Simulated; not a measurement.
Values are calculated unless marked as measured or tabulated.
O3+, configuration [He] 2p1 3d2 (not the ground configuration). Code: a radial shooting solver on a logarithmic mesh with Libxc functionals. Model: non-relativistic Kohn-Sham, LDA (Slater exchange, Perdew-Zunger correlation), spin-unpolarised, spherical densities, point nucleus.

Normalised radial functions P(r) = r R(r), r in bohr:

```
   r/bohr * 1s, o 2p, + 3d (the largest magnitude, 2.02, reaches the edge; | marks zero, & curves that meet)
  0.01229 &            *
  0.01374 &             *
  0.01537 &               *
   0.0172 &                 *
  0.01923 &                  *
  0.02169 &                    *
  0.02426 &                       *
  0.02713 &                         *
  0.03035 +o                          *
  0.03394 +o                            *
  0.03796 +o                               *
  0.04246 +o                                  *
   0.0475 +o                                    *
  0.05312 +o                                       *
  0.05942 + o                                         *
  0.06646 + o                                           *
  0.07434 +  o                                            *
  0.08315 +  o                                               *
    0.093 +   o                                               *
    0.104 +    o                                                *
   0.1164 +    o                                                 *
   0.1301 +     o                                                *
   0.1456 +       o                                              *
   0.1628 +        o                                            *
   0.1821 +         o                                         *
   0.2037 |+          o                                    *
   0.2297 |+            o                              *
   0.2569 |+              o                        *
   0.2873 |+                o                  *
   0.3214 | +                 o           *
   0.3595 | +                   o    *
   0.4021 |  +                  * o
   0.4497 |  +             *        o
    0.503 |   +        *              o
   0.5626 |    +    *                  o
   0.6293 |     +*                     o
   0.7039 |   *   +                    o
   0.7873 |  *     +                  o
   0.8806 | *        +              o
    0.985 |*           +          o
    1.102 *             +      o
    1.232 *               + o
    1.378 *              o +
    1.542 *           o     +
    1.724 *        o         +
    1.929 *     o            +
    2.157 *   o             +
    2.432 * o              +
    2.721 *o             +
    3.043 *o           +
    3.404 &         +
    3.807 &       +
    4.258 &     +
    4.763 &   +
    5.327 & +
    5.959 &+
    6.665 &+
    7.455 &
```

1s: eigenvalue -618.57 eV, 0 radial nodes, <r> = 0.199 bohr, 90 % of the charge inside 0.356 bohr. 2p: eigenvalue -84.896 eV, 0 radial nodes, <r> = 0.835 bohr, 90 % of the charge inside 1.36 bohr. 3d: eigenvalue -24.111 eV, 0 radial nodes, <r> = 2.20 bohr, 90 % of the charge inside 3.37 bohr.

Run time: the calculation behind this took 0.04 s (wall time) on one thread (processor not recorded).
